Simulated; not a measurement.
System: BH (charge 0, triplet). 
Structure (B3LYP-D3(BJ)/def2-TZVP minimum search):
```
B
H 1 1.1920
```
Charge 0, spin multiplicity 3.

Wanted: vertical ionisation energy (to the doublet state of charge +1; each state is the SCF solution reached for its spin), in eV. Correlated levels leave the core frozen; radicals and triplets are spin-unrestricted; no spin-orbit term is included. Non-relativistic. CBS marks a two-point X^-3 extrapolation of the correlation energy; Hartree-Fock from the larger set.

CCSD(T)/CBS(aug-cc-pVTZ,aug-cc-pVQZ) gives 8.46 eV.

Question: Another calculation gave 8.72 eV. Which level was it?
A. B2PLYP/def2-TZVPD
B. B3LYP/def2-TZVPD
C. r2SCAN/def2-TZVPD

Answer: C, r2SCAN/def2-TZVPD. The others give 8.40 (B2PLYP), 8.57 (B3LYP) eV.
